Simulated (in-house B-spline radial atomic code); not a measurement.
Radial electron density of Fm³⁰⁺, [Xe] 4f14 5d2. Level of theory: Dirac-Hartree-Fock, average of configuration, Fermi nucleus of rms radius 5.88517 fm; calculated with a radial B-spline atomic code at the basis-set limit.

Columns: r (bohr), 4πr²n(r) (electrons per bohr), bar.

```
  0.0002     4.17 #
0.000244    5.607 #
0.000298    7.482 ##
0.000363    9.863 ##
0.000443    12.94 ###
 0.00054    16.84 ####
0.000659    21.79 #####
0.000804    27.98 ######
 0.00098    35.61 ########
  0.0012    45.15 ##########
 0.00146    56.22 #############
 0.00178    69.32 ################
 0.00217    84.21 ###################
 0.00265    100.7 #######################
 0.00323    117.7 ##########################
 0.00394    134.2 ##############################
  0.0048    148.5 #################################
 0.00586    158.8 ####################################
 0.00715    163.5 #####################################
 0.00872    161.6 ####################################
  0.0106    154.7 ###################################
   0.013    145.9 #################################
  0.0158    141.4 ################################
  0.0193    146.3 #################################
  0.0235      162 ####################################
  0.0287      183 #########################################
   0.035    196.6 ############################################
  0.0427    192.3 ###########################################
  0.0521    173.5 #######################################
  0.0636    159.6 ####################################
  0.0775    168.4 ######################################
  0.0946      190 ###########################################
   0.115    191.1 ###########################################
   0.141    157.7 ###################################
   0.172    126.6 ############################
   0.209    129.7 #############################
   0.255    142.8 ################################
   0.312    122.8 ###########################
    0.38    79.69 ##################
   0.464    48.56 ###########
   0.565    34.21 ########
    0.69    20.78 #####
   0.841    8.121 ##
    1.03    1.687 
    1.25   0.1912 
    1.53   0.0086 
    1.86 0.0001645 
    2.27 9.536e-07
```

On this grid the curve has 4 maxima, near 0.00715, 0.035, 0.115, 0.255 bohr.

The 5d3/2 radial function P(r) = rR(r), positive near the nucleus, with its small component Q(r) (sign convention: Q ≈ (P' + κP/r)/2c):

| r (bohr) | P | Q |
| --- | --- | --- |
| 0.00323 | 0.001867 | 0.004966 |
| 0.0048 | 0.004585 | 0.009752 |
| 0.00715 | 0.01147 | 0.01864 |
| 0.0106 | 0.02829 | 0.03379 |
| 0.0158 | 0.06881 | 0.05758 |
| 0.0235 | 0.1568 | 0.08796 |
| 0.035 | 0.3209 | 0.1137 |
| 0.0521 | 0.544 | 0.1099 |
| 0.0775 | 0.6551 | 0.05377 |
| 0.115 | 0.3149 | -0.03176 |
| 0.172 | -0.5334 | -0.06695 |
| 0.255 | -0.8788 | -0.01222 |
| 0.38 | 0.2316 | 0.04302 |
| 0.565 | 1.466 | 0.02667 |
| 0.841 | 1.045 | -0.002004 |
| 1.25 | 0.1992 | -0.002383 |
| 1.86 | 0.006778 | -0.0001231 |

Run time: a run of the calculation behind this needed 1.1 s of wall time on one thread (processor not recorded).
